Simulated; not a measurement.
C2H9AlOSi can be A, `C[SiH](C)[AlH][OH]`, or B, `C[SiH2][AlH][CH2]O`.

Calculated with an electronic-structure code (gas phase, PBE0-D4/def2-TZVP geometries, no zero-point term in ΔE). CBS: MP2 limit from def2 TZ/QZ plus the TZ coupled-cluster correction, frozen cores. Functionals use def2-TZVPP. B3LYP here is the variant with VWN-RPA as its local correlation; programs differ in this. Each species was taken in one conformer, which may not be the lowest.

A:

Z-matrix (Å, degrees):
```
C
Si 1 1.881
H 1 1.093 2 110.8
H 1 1.093 2 110.8 3 -120.1
H 1 1.092 2 111.0 3 120.4
C 2 1.886 1 110.3 3 58.2
Al 2 2.455 1 111.9 3 -176.5
H 2 1.499 1 108.1 3 -58.7
H 6 1.093 2 110.5 1 -58.2
H 6 1.093 2 111.1 1 61.5
H 6 1.092 2 111.4 1 -178.2
O 7 1.704 2 115.9 1 10.6
H 7 1.596 2 126.7 1 -169.8
H 12 0.956 7 122.6 2 178.8
```

B:

Z-matrix (Å, degrees):
```
C
Si 1 1.882
H 1 1.092 2 110.7
H 1 1.092 2 111.1 3 120.3
H 1 1.091 2 109.9 3 -118.8
Al 2 2.456 1 113.4 3 66.2
H 2 1.495 1 109.9 3 -59.0
H 2 1.498 1 109.2 3 -174.1
C 6 1.978 2 119.7 1 27.8
H 6 1.596 2 124.1 1 -153.9
O 9 1.426 6 109.8 2 -0.0
H 9 1.103 6 109.5 2 -122.7
H 9 1.103 6 109.1 2 122.4
H 11 0.960 9 109.0 6 179.4
```

(1) Which is lower in electronic energy at CCSD(T)/CBS, and by how much? (An estimate is asked.)

(2) Give E(B) − E(A) in kcal/mol with r2SCAN-D4, CCSD(T)/def2-TZVPP, HF/def2-TZVPP, ωB97M-V, B2PLYP, CCSD/def2-TZVPP, B3LYP-D4. (Estimate.)

Largest T1 diagnostic: 0.012.

Answers

(1) The calculation gave: A, by 60.9 kcal/mol.

(2) The program gave: r2SCAN-D4 60.7, CCSD(T)/def2-TZVPP 60.3, HF/def2-TZVPP 59.5, ωB97M-V 59.6, B2PLYP 60.7, CCSD/def2-TZVPP 60.3, B3LYP-D4 59.2. None reverses the order clearly.

In def2-TZVPP, CCSD(T) changes the Hartree–Fock value by +0.8 kcal/mol (the triples alone add +0.0 kcal/mol) and MP2 changes it by +3.7 kcal/mol. From PBE to PBE0 (25 % exact exchange), in def2-TZVPP and without D4, E(B) − E(A) moves by +1.0 kcal/mol.

Wall-clock times of runs on species here (14 atoms): PBE0-D4/def2-TZVPP single point (2 runs), 2.8 to 5.5 s each; r2SCAN-D4/def2-TZVPP single point (2 runs), 3.7 to 7 s each; B3LYP-D4/def2-TZVPP single point (2 runs), 4.6 to 9.5 s each; wB97M-V/def2-TZVPP single point (2 runs), 9.5 to 19 s each; PBE0-D4/def2-TZVP vibrational analysis, 2.6 min; CCSD(T)/def2-TZVPP single point (2 runs), 6.2 to 15 min each. They ran on 4 threads of Arm Neoverse V1 or Intel Xeon Platinum 8488C. The hosts were shared, so the times are rough. The program was a development build.
